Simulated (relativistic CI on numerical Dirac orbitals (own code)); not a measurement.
## Inner-shell lines of Mt⁷⁵⁺

Calculated at this level of theory: Dirac-Coulomb-Breit CI, separate exchange-only KLI orbitals for each configuration, QED by a radiative potential, unscaled Slater integrals (own radial code, finite nucleus).

Configurations in the expansion (outside the closed core [Ar]): 3d10 4s2 4p4, 3d9 4s2 4p5, 3d9 4s2 4p4 4f, 3d9 4s2 4p4 5p, 3d10 4s 4p5, 3d9 4s 4p5 4f, 3d9 4s 4p5 5p. Levels of other configurations are missing.

The table holds the strongest lines. The upper levels have an inner-shell vacancy. Auger decay, open to those above the ionisation limit, is not computed, and radiative decays to configurations outside the model are missing too. Absolute energies can be off by a few tenths of a per cent, so close lines can change order. LS names give the leading component, which can be well under half, for lower levels too. Brackets number the levels in order of energy.

```tsv
λ (Å)	Upper	Lower	A (s⁻¹)	gA (s⁻¹)
2.26796	3d9 4s2 4p4 4f 3D°_3 [80]	3d10 4s2 4p4 3P_2 [1]	1.72e+15	1.21e+16
2.26718	3d9 4s2 4p4 4f 1P°_1 [83]	3d10 4s2 4p4 1S_0 [2]	1.71e+15	5.14e+15
2.26698	3d9 4s2 4p4 4f 3P°_2 [81]	3d10 4s2 4p4 3P_2 [1]	1.75e+15	8.74e+15
2.26672	3d9 4s 4p5 4f 3D_3 [296]	3d10 4s 4p5 3P°_2 [5]	1.55e+15	1.08e+16
2.2666	3d9 4s2 4p4 4f 3P°_1 [82]	3d10 4s2 4p4 3P_2 [1]	1.74e+15	5.21e+15
2.26609	3d9 4s 4p5 4f 1D_2 [301]	3d10 4s 4p5 1P°_1 [6]	1.77e+15	8.84e+15
2.26609	3d9 4s2 4p4 4f 3D°_2 [212]	3d10 4s2 4p4 3P_1 [3]	1.71e+15	8.55e+15
2.26594	3d9 4s 4p5 4f 3P_0 [302]	3d10 4s 4p5 1P°_1 [6]	1.72e+15	1.72e+15
2.2658	3d9 4s2 4p4 4f 1F°_3 [215]	3d10 4s2 4p4 1D_2 [4]	1.73e+15	1.21e+16
2.26544	3d9 4s2 4p4 4f 1P°_1 [216]	3d10 4s2 4p4 1D_2 [4]	1.80e+15	5.40e+15
2.26532	3d9 4s 4p5 4f 3S_1 [299]	3d10 4s 4p5 3P°_2 [5]	1.74e+15	5.21e+15
2.2651	3d9 4s 4p5 4f 1P_1 [303]	3d10 4s 4p5 1P°_1 [6]	1.75e+15	5.25e+15
2.26496	3d9 4s2 4p4 4f 3P°_0 [213]	3d10 4s2 4p4 3P_1 [3]	1.75e+15	1.75e+15
2.26472	3d9 4s 4p5 4f 3P_2 [300]	3d10 4s 4p5 3P°_2 [5]	1.64e+15	8.20e+15
2.26451	3d9 4s2 4p4 4f 1D°_2 [217]	3d10 4s2 4p4 1D_2 [4]	1.73e+15	8.64e+15
2.26445	3d9 4s2 4p4 4f 3D°_1 [214]	3d10 4s2 4p4 3P_1 [3]	1.76e+15	5.29e+15
2.26342	3d9 4s2 4p4 4f 3D°_1 [483]	3d10 4s2 4p4 3P_0 [7]	1.78e+15	5.35e+15
2.13087	3d9 4s2 4p4 4f 3D°_1 [111]	3d10 4s2 4p4 1S_0 [2]	7.51e+14	2.25e+15
2.13052	3d9 4s2 4p4 4f 3P°_1 [102]	3d10 4s2 4p4 3P_2 [1]	1.96e+15	5.87e+15
2.13021	3d9 4s2 4p4 4f 3P°_2 [103]	3d10 4s2 4p4 3P_2 [1]	1.81e+15	9.03e+15
2.13019	3d9 4s 4p5 4f 3S_1 [397]	3d10 4s 4p5 3P°_2 [5]	1.35e+15	4.06e+15
2.12957	3d9 4s2 4p4 4f 3D°_3 [104]	3d10 4s2 4p4 3P_2 [1]	1.72e+15	1.20e+16
2.12956	3d9 4s 4p5 4f 3F_2 [418]	3d10 4s 4p5 1P°_1 [6]	3.80e+14	1.90e+15
2.12951	3d9 4s2 4p4 4f 3P°_0 [338]	3d10 4s2 4p4 3P_1 [3]	1.88e+15	1.88e+15
2.12918	3d9 4s2 4p4 4f 3D°_1 [116]	3d10 4s2 4p4 1S_0 [2]	9.33e+14	2.80e+15
2.12888	3d9 4s 4p5 4f 3P_0 [422]	3d10 4s 4p5 1P°_1 [6]	1.96e+15	1.96e+15
2.12848	3d9 4s 4p5 4f 3D_3 [400]	3d10 4s 4p5 3P°_2 [5]	1.77e+15	1.24e+16
2.12842	3d9 4s 4p5 4f 3P_2 [401]	3d10 4s 4p5 3P°_2 [5]	1.43e+15	7.14e+15
2.12821	3d9 4s2 4p4 4f 3P°_1 [339]	3d10 4s2 4p4 3P_1 [3]	1.51e+15	4.53e+15
2.12796	3d9 4s2 4p4 4f 1F°_3 [344]	3d10 4s2 4p4 1D_2 [4]	1.97e+15	1.38e+16
2.12752	3d9 4s 4p5 4f 1D_2 [426]	3d10 4s 4p5 1P°_1 [6]	1.56e+15	7.80e+15
2.12706	3d9 4s2 4p4 4f 3D°_2 [341]	3d10 4s2 4p4 3P_1 [3]	1.79e+15	8.96e+15
2.12706	3d9 4s 4p5 4f 1P_1 [427]	3d10 4s 4p5 1P°_1 [6]	1.53e+15	4.60e+15
2.12699	3d9 4s2 4p4 4f 3P°_1 [349]	3d10 4s2 4p4 1D_2 [4]	1.18e+15	3.54e+15
2.1264	3d9 4s2 4p4 4f 3P°_2 [351]	3d10 4s2 4p4 1D_2 [4]	1.38e+15	6.91e+15
```

The run behind this took 1.4 s of wall time on one thread (processor not recorded).
